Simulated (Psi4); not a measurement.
Cl₂Sn, charge -1, doublet, at a GFN2-xTB geometry (such geometries of metal compounds can be far from the true shape) (a state made from the parent by changing its charge; the spin is typed, not shown lowest) (all electrons, no relativity) (a gas-phase anion, which may not be bound at this level); M06/STO-3G run with Psi4.

This input is right and runs as meant.

Input for Psi4:
```
memory 2 GB

molecule {
-1 2
  Sn    0.01076359   -0.01024665    0.63912643
  Cl    1.23230621    1.55893049   -0.93616015
  Cl   -1.26396382   -1.52879329   -0.94362347
}

set basis sto-3g
set reference uks
set scf_type pk

energy('m06')
print_variables()
```

It converges to -6875.62913 Eh.

Edit:
```diff
 set scf_type pk
+set maxiter 4
```

Q: What does the program do after this edit?

A: maxiter is too small. The run doesn't converge: `Could not converge SCF iterations in 4 iterations.`.

Edit:
```diff
-memory 2 GB
+memory 20 MB
```

Q: What happens when this is run?

A: The memory is far too small. The program stops before any SCF cycle: `psi4.driver.p4util.exceptions.ValidationError: set_memory(): Requested 19.1 MiB (20.0 MB); minimum 250 MiB (263 MB). Please, sir, I want some more.`.

Edit:
```diff
+units bohr
 }
```

Q: What happens when this is run?

A: Units bohr was typed over coordinates in ångström. The run ends without an error, but with the wrong result: -6872.32452 Eh against -6875.62913 Eh for the correct input (3.30 Eh). Signs: nuclear repulsion 742.89 Eh in place of 393.12 Eh.

Edit:
```diff
-energy('m06')
+single_point('m06')
 print_variables()
```

Q: What does the program do after this edit?

A: The driver's name is misspelt. The program stops before any SCF cycle: `NameError: name 'single_point' is not defined`.
